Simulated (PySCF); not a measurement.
## Distorted geometries of Lu(HCOO)3

Lu(HCOO)3 (singlet in the valence; each metal's 4f electrons, 14 of them, lie in its core potential, out of spins and levels). PySCF 2.14.0, RKS B3LYP, Lu lcecp-1-SVP with ECP60, O def2-SVP, C def2-SVP, H def2-SVP; non-relativistic Hamiltonian with scalar-relativistic core potentials where named; density fitting; no spin-orbit coupling. Relaxed geometry:

```xyz
13

Lu    0.0000    0.0000    0.0000
O     1.9979    0.4288    1.0149
O     1.9979   -0.4288   -1.0149
C     2.6227    0.0000    0.0000
H     3.7322    0.0000    0.0000
O    -1.3703    1.5158    1.0149
O    -0.6276    1.9446   -1.0149
C    -1.3113    2.2713    0.0000
H    -1.8661    3.2322    0.0000
O    -0.6276   -1.9446    1.0149
O    -1.3703   -1.5158   -1.0149
C    -1.3113   -2.2713    0.0000
H    -1.8661   -3.2322    0.0000
```

Problem. Order these distorted geometries by energy above the relaxed one, lowest first.
A.
```xyz
13

Lu   -0.0545    0.0244   -0.0011
O     2.0193    0.4350    1.0594
O     2.0659   -0.4455   -0.9820
C     2.6146    0.0099   -0.0567
H     3.7255    0.0156   -0.0228
O    -1.3497    1.5597    1.0701
O    -0.6475    1.9394   -1.0633
C    -1.3156    2.2752    0.0699
H    -1.8793    3.2350   -0.0469
O    -0.6493   -1.9726    1.0320
O    -1.3824   -1.5466   -1.0434
C    -1.2900   -2.3072   -0.0266
H    -1.8567   -3.2223    0.0115
```
B.
```xyz
13

Lu   -0.0536    0.0098   -0.0281
O     1.9850    0.4256    1.0481
O     2.0284   -0.4195   -1.0052
C     2.6512   -0.0546    0.0441
H     3.7828   -0.0284   -0.0044
O    -1.4516    1.5353    0.9851
O    -0.6431    1.9368   -0.9951
C    -1.3299    2.2869    0.0141
H    -1.8432    3.2945    0.0011
O    -0.5932   -1.9198    0.9711
O    -1.3178   -1.5366   -1.0495
C    -1.3359   -2.2827    0.0218
H    -1.8792   -3.2476   -0.0031
```
C.
```xyz
13

Lu   -0.0154    0.0607   -0.0670
O     1.9854    0.4015    1.0267
O     1.9727   -0.4435   -1.0058
C     2.6589    0.0422    0.0264
H     3.8248   -0.0016   -0.0028
O    -1.4185    1.5246    1.0593
O    -0.6279    1.9637   -1.0708
C    -1.4048    2.2673    0.0580
H    -1.8887    3.1670   -0.0127
O    -0.6493   -2.0096    0.9227
O    -1.2552   -1.5097   -1.0296
C    -1.2664   -2.2213    0.0458
H    -1.9157   -3.2413    0.0497
```

Solution. B (0.28 eV), A (0.83 eV), C (2.13 eV).

Problem. Which forces (eV/Å) act in the one that lies 0.83 eV up?

Solution. 
```
Lu   1.09 -0.32  0.19
O   -0.24 -0.75 -2.78
O   -4.19 -2.34 -5.43
C    3.31  2.75  7.81
H    0.14  0.27  0.01
O    0.10 -0.73  0.87
O   -1.36  0.03  3.47
C    0.91  0.98 -4.63
H    0.14 -0.25  0.54
O   -0.15  0.27 -1.25
O    0.55 -0.07  0.57
C    0.13  1.26  0.87
H   -0.42 -1.10 -0.23
```
Forces carry noise of the integration grid, about 0.01 to 0.03 eV/Å.

An lcecp potential fixes the number of 4f electrons, so in runs with it no electron can move into or out of that shell.

Timing: 4 timed runs behind this (inputs of 13 atoms) took 10 s to 2.6 min of wall time each, on 4 threads of Arm Neoverse V1. The hosts were shared with other jobs.
